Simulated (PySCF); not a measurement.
## Frontier orbitals and the lowest excitations

Species: WCl2O2(tmeda), C₆H₁₆Cl₂N₂O₂W (singlet state).
Structure used (PBE0-D3(BJ)/def2-SVP), in Å, numbered top down from 1:
```xyz
29
C6H16Cl2N2O2W angstrom
W     -1.396   -1.409   -0.008
Cl    -1.121   -1.083    2.316
Cl    -1.059   -1.114   -2.327
O     -3.083   -1.184   -0.043
O     -1.145   -3.092    0.014
N      1.126   -1.012   -0.007
C      1.773   -1.300    1.280
C      1.759   -1.888   -1.004
C      1.319    0.400   -0.370
C      0.380    1.323    0.383
N     -1.028    1.117    0.010
C     -1.315    1.770   -1.275
C     -1.916    1.735    1.006
H      2.869   -1.190    1.182
H      1.540   -2.328    1.587
H      1.410   -0.632    2.067
H      2.849   -1.708   -1.036
H      1.328   -1.710   -1.995
H      1.574   -2.935   -0.730
H      1.147    0.492   -1.452
H      2.366    0.703   -0.182
H      0.672    2.375    0.203
H      0.467    1.147    1.465
H     -1.220    2.866   -1.167
H     -2.337    1.525   -1.591
H     -0.636    1.422   -2.059
H     -1.750    2.827    1.043
H     -2.959    1.539    0.726
H     -1.737    1.302    1.995
```

The calculation used TDDFT wB97X-D/def2-SVPD, vertical, gas phase, core orbitals frozen in the response, def2 core potentials past Kr in PySCF 2.14.0, density-fitted response routines. Spin–orbit coupling is left out.

Frontier orbitals with the atoms that hold most of them (Löwdin shares over 4%, at most four atoms; ? is withheld):

```
orbital  ε (eV)                              atoms
 LUMO+2    0.66     W1 56%, O4 11%, O5 11%, Cl2 4%
 LUMO+1    0.18     W1 57%, O5 16%, O4 16%, Cl2 4%
   LUMO   -0.45                                  ?
   HOMO  -10.09      N6 25%, N11 23%, O4 8%, O5 7%
 HOMO-1  -10.14                                  ?
 HOMO-2  -10.18  N11 17%, Cl3 16%, N6 15%, Cl2 14%
 HOMO-3  -10.24   Cl2 34%, Cl3 33%, O5 11%, O4 10%
```

Question: Give the leading atoms of the HOMO-1.

Answer: Cl3 (bonded to W) 34%; Cl2 (bonded to W) 33%; O5 (bonded to W) 9%; O4 (bonded to W) 9%. By element: chlorine 67%, oxygen 18%.

Question: Give the leading atoms of the LUMO.

Answer: W1 (bonded to 2 Cl, 2 N and 2 O) 59%; O4 (bonded to W) 11%; O5 (bonded to W) 11%; Cl3 (bonded to W) 8%. By element: tungsten 59%, oxygen 22%, chlorine 8% or more.

Question: The HOMO–LUMO gap is 9.64 eV. Where does the response calculation put the lowest singlet, and from which orbitals?

Answer: S1 is at 4.52 eV (f = 0.0000), 5.12 eV below the gap, made of HOMO-4→LUMO (62%), HOMO→LUMO (18%), HOMO-5→LUMO (18%). 

Question: Give energy, strength and leading configuration of S3, S5 and S6, and follow the Löwdin shares of the leading atoms from the occupied to the empty orbital.

Answer: 
- S3 (4.96 eV, f 0.0001), HOMO-1→LUMO (74%): Cl3 34% → 8%, Cl2 33% → at most 8%, W1 at most 10% → 59%, O4 9% → 11%
- S5 (5.18 eV, f 0.029), HOMO-2→LUMO (75%): N11 17% → at most 8%, Cl3 16% → 8%, W1 at most 15% → 59%, O4 at most 15% → 11%; the Löwdin share of tungsten is at most 15% in HOMO-2 and 59% in LUMO (ligand-to-metal charge transfer by this measure)
- S6 (5.20 eV, f 0.0002), HOMO→LUMO (72%): N6 25% → at most 8%, N11 23% → at most 8%, W1 at most 8% → 59%, O4 8% → 11%; the Löwdin share of tungsten is at most 8% in HOMO and 59% in LUMO

Run time: the TDDFT wB97X-D/def2-SVPD run behind this (29 atoms in its input) took 3.2 min on 2 threads of Intel Xeon 6975P-C, with a peak memory of 3.9 GiB. The host was shared with other jobs, which can slow a run.
